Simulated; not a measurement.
Species: Np17+. Configuration: [Kr] 4d10 4f14 5s2 5p5.75 5d8 5f0.25 (fractional occupations, a model configuration).

Calculated with a radial shooting solver on a logarithmic mesh with Libxc functionals: scalar-relativistic Kohn-Sham, PBE, spin-polarised, spherical densities, finite nucleus; open shells are filled with parallel spins first (spin-orbit coupling, left out, can overturn this in heavy ions); Fermi nuclear charge, rms radius 5.7436 fm.

Energy parts (hartree):
total: -28658.1612
kinetic: 33823.5961
electron-nucleus: -71725.7864
Hartree: 9712.6849
exchange-correlation: -468.6557

Orbitals (lengths in bohr, moments of r in powers of bohr; <r^-3> diverges for s and p1/2; r(max) is where P^2 peaks):
| orbital | occ. | eigenvalue (hartree) | <r^4> | r(max) | <r^-3> |
|---|---|---|---|---|---|
| 1s up | 1 | -4386.286 | 1.850e-07 | 0.007972 | - |
| 1s down | 1 | -4386.283 | 1.850e-07 | 0.007972 | - |
| 2s up | 1 | -833.5259 | 0.00002520 | 0.04752 | - |
| 2s down | 1 | -833.5063 | 0.00002520 | 0.04752 | - |
| 2p up | 3 | -692.4879 | 0.00002316 | 0.04071 | 49740 |
| 2p down | 3 | -692.4701 | 0.00002316 | 0.04071 | 49740 |
| 3s up | 1 | -220.2287 | 0.0008873 | 0.1345 | - |
| 3s down | 1 | -220.2172 | 0.0008872 | 0.1345 | - |
| 3p up | 3 | -181.1518 | 0.001065 | 0.1375 | 12120 |
| 3p down | 3 | -181.1394 | 0.001065 | 0.1375 | 12120 |
| 3d up | 5 | -147.7061 | 0.0008232 | 0.1125 | 1334 |
| 3d down | 5 | -147.6889 | 0.0008231 | 0.1125 | 1334 |
| 4s up | 1 | -65.30441 | 0.01773 | 0.2992 | - |
| 4s down | 1 | -65.28399 | 0.01773 | 0.2992 | - |
| 4p up | 3 | -52.51077 | 0.02465 | 0.3201 | 3218 |
| 4p down | 3 | -52.49179 | 0.02463 | 0.3201 | 3217 |
| 4d up | 5 | -39.80242 | 0.03067 | 0.3229 | 324.3 |
| 4d down | 5 | -39.78019 | 0.03060 | 0.3229 | 324.3 |
| 4f up | 7 | -26.42264 | 0.03388 | 0.2795 | 73.15 |
| 4f down | 7 | -26.39786 | 0.03369 | 0.2795 | 73.22 |
| 5s up | 1 | -23.39634 | 0.2900 | 0.6160 | - |
| 5s down | 1 | -23.29787 | 0.2888 | 0.6151 | - |
| 5p up | 3 | -19.26585 | 0.4443 | 0.6803 | 829.1 |
| 5p down | 2.75 | -19.15440 | 0.4438 | 0.6794 | 832.7 |
| 5d up | 5 | -14.85610 | 0.7280 | 0.7531 | 75.08 |
| 5d down | 3 | -14.74130 | 0.7318 | 0.7524 | 75.15 |
| 5f up | 0.25 | -10.46059 | 1.481 | 0.8643 | 13.41 |
| 5f down | 0 | -10.35606 | 1.507 | 0.8652 | 13.30 |

The highest occupied level is 5f up at -284.65 eV. The electron density at the nucleus is 7.464e+06 e/bohr^3 (large components only).

Timing: the run behind this took 0.43 s of wall time on one thread (processor not recorded).
